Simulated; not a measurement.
The gradient vanishes at this geometry of ClH4O2Si2 (charge +1).

```xyz
9

Si    -0.3890    -0.8809     0.0389
O      0.4510    -0.2830    -1.2955
Si     1.6914    -0.1341    -0.1312
Cl     2.0776     1.7601     0.4624
O     -1.5835     0.4723     0.5471
H     -1.4361    -1.9017    -0.2206
H      2.9126    -0.9405    -0.3404
H     -1.2381     1.3629     0.7703
H     -2.4863     0.5449     0.1692
```
Charge +1, spin multiplicity 1.

Question: A frequency calculation with PBE-D3(BJ)/def2-TZVP, restricted follows. What does it show?

Answer: Minimum. Harmonic wavenumbers (cm⁻¹): 66, 139, 184, 220, 248, 361 (the lowest ones). The finite-difference Hessian keeps the D3 coordination weights fixed. Another start of this set ends 19.3 kcal/mol lower at this level ([H]/[O+]=[Si](\O)[SiH2]Cl).
